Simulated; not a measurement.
CH₄F₂Si, SMILES `FC[SiH2]F`. Charge 0, multiplicity 1.

```json
{"atom": "F1", "x (Å)": "1.5329", "y (Å)": "-1.0690", "z (Å)": "0.5283"}
{"atom": "C2", "x (Å)": "0.8414", "y (Å)": "-0.2929", "z (Å)": "-0.3925"}
{"atom": "Si3", "x (Å)": "-0.7821", "y (Å)": "0.3339", "z (Å)": "0.3227"}
{"atom": "F4", "x (Å)": "-1.8004", "y (Å)": "-0.8846", "z (Å)": "0.5052"}
{"atom": "H5", "x (Å)": "0.6725", "y (Å)": "-0.8942", "z (Å)": "-1.2930"}
{"atom": "H6", "x (Å)": "1.4767", "y (Å)": "0.5552", "z (Å)": "-0.6776"}
{"atom": "H7", "x (Å)": "-1.3749", "y (Å)": "1.2947", "z (Å)": "-0.6415"}
{"atom": "H8", "x (Å)": "-0.5660", "y (Å)": "0.9569", "z (Å)": "1.6484"}
```

What are the harmonic wavenumbers in cm⁻¹ at PBE0-D4/def2-TZVP (finite differences of forces, unscaled)? (Estimate.)

The program gave: 90, 184, 286, 568, 660, 733, 790, 870, 936, 957, 1076, 1249, 1321, 1453, 2235, 2258, 3031, 3084.

Is this a minimum?

Yes, all 18 modes are real.

Give the ideal-gas thermochemistry at 298.15 K and 1 bar (rigid rotor, harmonic oscillator; point group C1, symmetry number 1).

Zero-point energy 130.3 kJ/mol; H(298) − E = 146.7 kJ/mol; entropy 309.2 J/(mol·K), of which translation 163.8, rotation 106.4, vibration 39.0; G(298) − E = 54.5 kJ/mol. Modes under 100 cm⁻¹ are hindered rotations or soft bends, so the harmonic entropy is rough.

And at 400, 500, 600, 800 and 1000 K?


| T (K) | H − E (kJ/mol) | S (J/mol/K) | G − E (kJ/mol) |
| --- | --- | --- | --- |
| 400 | 155.7 | 335.0 | 21.7 |
| 500 | 166.0 | 357.9 | -13.0 |
| 600 | 177.5 | 378.9 | -49.8 |
| 800 | 203.2 | 415.8 | -129.4 |
| 1000 | 231.6 | 447.4 | -215.8 |

Wall-clock times of runs on this molecule (8 atoms): PBE0-D4/def2-TZVP relaxation, 22 s; PBE0-D4/def2-TZVP vibrational analysis, 1.7 min. They ran on 2 threads of Arm Neoverse V1. The hosts were shared, and the program was a development build.
